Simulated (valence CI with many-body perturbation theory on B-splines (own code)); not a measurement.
# Run record, Mc92+

Calculated by configuration interaction combined with many-body perturbation theory (CI+MBPT): five valence electrons over a frozen Dirac-Fock core [Ar], radial functions for each j: 7 s, 7 p, 8 d, 6 f, 4 g, 1 h, with the one-electron correlation potential Σ1 (screened to all orders), the two-electron term Σ2, the three-electron term Σ3, Breit, model QED; selected single and double excitations, second order for the rest (own B-spline code, finite nucleus).

Command, and the settings that its task file holds:

```sh
python run_cv.py task.json out
```

```
atom Mc  Z=115  mass_number=290  rms_radius_fm=6.1036
core [Ar]
valence 3d5
avg = 1
basis = M
breit = 1
cap = 40000
capref = 1200
cscale = 1
de = 0.0
dress = 0
eps = 2e-08
h = 0.27
hh = 1
l2 = 3
lcore = 6
maxit = 60
n2 = 5
natural = 1
nlev = 45
nno = [4, 4, 5, 4, 3, 1]
nroot = 26
nsp = [3, 3, 3, 2, 1, 0]
pt2 = 1
qed = 1
rpa = 1
s1 = 1
s2 = 1
s3 = 1
screen = 1
tol = 2e-05
```

Roughly how long does this run take on one core of Arm Neoverse V1, and how much memory?

26 s on 1 thread of Arm Neoverse V1 (shared host), peak memory 1.1 GiB.

Log. The first blocks belong to the next ion, which gives the ionisation energy. Fields: 2J, parity (1 odd), roots, reference size, generating configurations, candidates as configurations/state functions, variational space P, stored matrix elements, Davidson steps; e2 is the range of second-order energies in hartree. The first line gives the box (bohr), its intervals, the orbitals and the steps of their self-consistent field. Window is the range of levels sought, series limit the energy at which the first omitted orbital would enter, core excitation an estimate of the first excitation out of the core, left out the lowest levels not solved, and shifts from estimates the range by which levels moved from their first estimate, all in cm⁻¹.

```
rmax 1.2 intervals 53 orbitals 59 references ['3d5', '3d4 4s', '3d4 4p'] scf 3 t 0.9
2J=0 par=0 roots 2 ref 17 generators 2 cand 2409/4463 P 1570/2883 nnz 1.6e+06 it 4
2J=0 par=0 roots 2 ref 17 generators 3 cand 852/1597 P 1935/3641 nnz 2.7e+06 it 3
   second order: generators 4 cand 487/839 e2 -0.00001 -0.00000
reference levels 902, estimated 10, window 3712085 1/cm; series limit 86214620, core excitation 4640106
2J=5 par=0 roots 2 ref 81 generators 3 cand 3218/42514 P 763/7990 nnz 1.7e+07 it 4
2J=5 par=0 roots 2 ref 81 generators 4 cand 2708/37102 P 1856/23255 nnz 1.2e+08 it 5
   second order: generators 5 cand 3297/66803 e2 -0.00018 -0.00005
left out: unestimated 8829261, estimated 4465867, shifts from estimates 0 to 0
operators 1.3
```

The Davidson iterations converged.

No measured spectrum was set against this ion. As an estimate, large intervals hold to a few tenths of a per cent, small ones and those within an open d or f shell to about a per cent. The list stops below the first excitations out of the core. Only levels of the ground parity were solved; by the run's estimate the other parity begins above the list, which can be wrong where configurations are misplaced. The start configuration was taken from a lighter ion of the sequence.

```yaml
Valence_energy: -2792.69 hartree
Ionisation_energy: 14248 eV
Reference_configurations_for_the_orbitals: 3d5, 3d4 4s, 3d4 4p
Radial_orbitals: 59
Box_radius: 1.232 bohr
Largest_variational_space: 23255
Lowest_levels: (3d3/2^4 3d5/2) J=5/2 0.0 cm⁻¹
```

Levels are named by their leading jj configuration (3d3/2^4 stands for four electrons in 3d with j = 3/2), which in mixed levels can hold well under half, so a name can repeat and another be missing.
